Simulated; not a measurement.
System: sum formula SnOF (charge 0, doublet). It need not be the lowest isomer of its formula. SMILES: [O]=[Sn][F]

Atoms: Sn1, O2, F3. Bonds: Sn1-O2, Sn1-F3.

Optimised bond lengths (Å) and angles (degrees) at several levels: HF/def2-TZVP with the program; SVWN5/def2-TZVP with the program; wB97X-V/def2-TZVP with the program.

```csv
coordinate,HF/def2-TZVP,SVWN5/def2-TZVP,wB97X-V/def2-TZVP
Sn1-O2,1.982,1.864,1.993
Sn1-F3,1.908,1.933,1.934
O2-Sn1-F3,92.5,117.5,94.1
```
